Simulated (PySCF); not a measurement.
**Diatomics of At with the chalcogens**

CCSD(T) with triple-zeta basis sets in PySCF, for the lowest determinant that a PBE0 search found; no spin–orbit coupling. De refers to high-spin ground-configuration atoms.

| M | basis | reference, frozen orbitals | state (unpaired electrons) | Re (Å) | ωe (cm⁻¹) | De (eV) |
| --- | --- | --- | --- | --- | --- | --- |
| O | def2-TZVPP | UHF, 5 | doublet (π ↑) | 1.990 | 610 | 2.02 |
| S | x2c-TZVPPall | UHF, 39 | doublet (π ↑) | 2.422 | 364 | 2.00 |
| Se | def2-TZVPP | UHF, 13 | doublet (π ↑) | 2.555 | 237 | 1.91 |

The shortest bond is that of AtO (1.990 Å), the longest that of AtSe (2.555 Å).

The rows differ in basis set, which adds steps of its own.

Down a group the atoms grow and get heavier, so bonds lengthen and wavenumbers fall; this series shows no clear exception.

Correlated steps freeze the inner cores (5 to 39 orbitals); shallow outer-core shells are correlated. Spin–orbit coupling is left out, which matters for elements this heavy, above all for dissociation energies. The CCSD T1 diagnostic is raised in AtO, a sign that a single reference may not be enough there. States were picked by a PBE0 search and need not be the measured ground states.
